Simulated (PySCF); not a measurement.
A GIAO shielding run with PySCF 2.14 (density fitting, non-relativistic, gas phase) on SMILES CC(C)N(C)[SiH2]P, C4H14NPSi:

```
$ OMP_NUM_THREADS=1 python probes_run.py task.json out

{"job": {"kind": "nmr", "xc": "PBE0", "basis": "pcSseg-1"}, "charge": 0, "multiplicity": 1}
C     -1.492981    -0.804073    -1.307797
C     -1.212934    -0.405004     0.135251
C     -1.872355     0.939947     0.448752
N      0.211400    -0.380731     0.418996
C      0.531129    -0.686661     1.794167
Si     1.335506     0.302094    -0.679336
P      3.355700     0.141156     0.274654
H     -2.558549    -0.975128    -1.441828
H     -0.957474    -1.715720    -1.555998
H     -1.178014    -0.019780    -1.989503
H     -1.654801    -1.169219     0.789843
H     -2.947871     0.874262     0.306307
H     -1.678152     1.233077     1.477326
H     -1.475522     1.706314    -0.211639
H      1.611329    -0.659514     1.936673
H      0.176097    -1.690164     2.047606
H      0.074055     0.025204     2.489682
H      1.035781     1.701989    -1.047660
H      1.416991    -0.477207    -1.924341
H      3.997017     0.748144    -0.784064
H      3.274727     1.327958     0.977141
```

Hardware: 1 thread of an Arm Neoverse V2, shared host. The job also computes population analyses, field gradients.

(1) How large is the calculation?

(2) How long does it take, and how much memory does it need?

## Answers

(1) 74 electrons, 203 basis functions and 1094 auxiliary functions.

(2) 37 s of wall time, with 12 SCF cycles and 4 response iterations; peak memory 0.93 GiB. Times on a shared host scatter by some tens of per cent.
